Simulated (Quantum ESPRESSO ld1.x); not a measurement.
Task: Coherent X-ray form factor from a spherical all-electron density. Method: Dirac Kohn-Sham, PBEsol, spin-unpolarised, spherical densities, point nucleus; computed with ld1.x of Quantum ESPRESSO 7.5.

| sin(theta)/lambda (1/angstrom) | f0 (electrons) |
|---|---|
| 0.05 | 92.335 |
| 0.1 | 90.417 |
| 0.15 | 87.460 |
| 0.2 | 83.760 |
| 0.25 | 79.642 |
| 0.3 | 75.396 |
| 0.4 | 67.329 |
| 0.5 | 60.440 |
| 0.6 | 54.758 |
| 0.8 | 45.958 |
| 1 | 39.321 |
| 1.25 | 32.957 |
| 1.5 | 27.923 |
| 2 | 20.406 |

The species is in the configuration that NIST lists as its ground one. Which atom or ion scatters so?

Result: The fermium ion Fm7+, [Rn] 5f7. Extrapolating in s^2 from the first two rows gives f0(0) = 93.0, near the electron count 93; among species with that count, the fall with angle is slower the higher Z, and the table is that of Z = 100; from so few rows the species is fixed only to a neighbour or two.

Cost: the calculation behind this took 1.3 s of wall time on one thread (processor not recorded).
